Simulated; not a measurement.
`[BH2][GeH2][O][SiH2]F` + `C#CO` → `C#CO[SiH2]F` + `[BH2][GeH2][OH]`  (ligand exchange at the Si–O bond)

Gas-phase electronic energies from the program, PBE0-D4/def2-TZVP geometries. CCSD(T)/CBS is the MP2 limit (def2-TZVPP, def2-QZVPP) plus CCSD(T) − MP2 in def2-TZVPP, frozen cores. This one scheme is used for every species. Functionals use def2-TZVPP. B3LYP here is the variant with VWN-RPA as its local correlation; programs differ in this. For Ge outer-core shells are correlated without core-valence functions, which leaves a few kJ/mol of doubt a bond. Scalar relativity is left out up to krypton. One conformer a species, not always the lowest.

| level | ΔE (kJ/mol) |
| --- | --- |
| B3LYP | 21.3 |
| SCS-MP2/def2-TZVPP | 21.9 |

Task: What does CCSD(T)/CBS give? (An estimate is asked.)

Result: The calculation gave: +22.5 kJ/mol. The listed levels differ from it by -1.2, -0.6 kJ/mol.

Largest T1 diagnostic among the species: 0.013.

In def2-TZVPP, CCSD(T) changes the Hartree–Fock value by −4.8 kJ/mol (the triples alone add −0.9 kJ/mol) and MP2 changes it by −6.7 kJ/mol.

CCSD(T)/CBS has its own doubt, a few kJ/mol and more with outer-core shells, so smaller differences from it don't rank the levels.

Wall-clock times of runs on species here (5 to 11 atoms): PBE0-D4/def2-TZVPP single point (4 runs), 0.45 to 11 s each; CCSD(T)/def2-TZVPP single point (4 runs), 2.7 s to 6.8 min each. They ran on 2 to 4 threads of various Arm Neoverse and Intel Xeon processors. The hosts were shared, so the times are rough. The program was a development build.
